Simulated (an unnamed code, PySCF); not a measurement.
Gas-phase reaction (SMILES): N[SiH2]N[SiH3] → N[SiH]N[SiH3] + H atom; the H-Si bond at the site shown breaks (other sites are not compared here).

Each molecule is optimised on its own at B3LYP-D3(BJ)/def2-TZVP (unnamed code), one conformer each, not searched for the lowest. Valence correlation only, unless marked. UHF or UKS for open shells. Spin-orbit coupling is left out. No relativistic terms. CBS marks a two-point X^-3 extrapolation of the correlation energy; Hartree-Fock from the larger set. Thermal terms are rigid-rotor harmonic-oscillator values from B3LYP-D3(BJ) frequencies (unnamed code or PySCF) at 298.15 K and 1 atm. 1 Eh = 627.5095 kcal/mol. Atoms have translation alone.

```json
[
 {"species": "N[SiH2]N[SiH3]", "E, CCSD(T)/CBS(cc-pV(T+d)Z,cc-pV(Q+d)Z) (unnamed code) (Eh)": "-692.44061", "E, PBE0-D4/def2-TZVPD (unnamed code + dftd4) (Eh)": "-693.07319", "H - E (Eh)": "0.09353"},
 {"species": "N[SiH]N[SiH3]", "E, CCSD(T)/CBS(cc-pV(T+d)Z,cc-pV(Q+d)Z) (unnamed code) (Eh)": "-691.78241", "E, PBE0-D4/def2-TZVPD (unnamed code + dftd4) (Eh)": "-692.42370", "H - E (Eh)": "0.08353"},
 {"species": "H atom", "E, CCSD(T)/CBS(cc-pV(T+d)Z,cc-pV(Q+d)Z) (unnamed code) (Eh)": "-0.49995", "E, PBE0-D4/def2-TZVPD (unnamed code + dftd4) (Eh)": "-0.50104", "H - E (Eh)": "0.00236"}
]
```

Question: Work out ΔE and ΔH at 298.15 K at the first level, then ΔH at the second.

Answer: 
1. ΔE = [(-691.78241) + (-0.49995)] - [(-692.44061)] = 0.15825 Eh = 99.3 kcal/mol at CCSD(T)/CBS(cc-pV(T+d)Z,cc-pV(Q+d)Z).
2. The terms H - E add up to -0.00764 Eh, so ΔH = (0.15825 + (-0.00764))×627.5095 = 94.5 kcal/mol.
3. At PBE0-D4/def2-TZVPD the same steps give ΔE = 93.2 and ΔH = 88.4 kcal/mol, a shift of -6.1 from the first level.
4. These values are not checked against measurement here, since the tables used lack a sound gas-phase enthalpy of formation for at least one species.
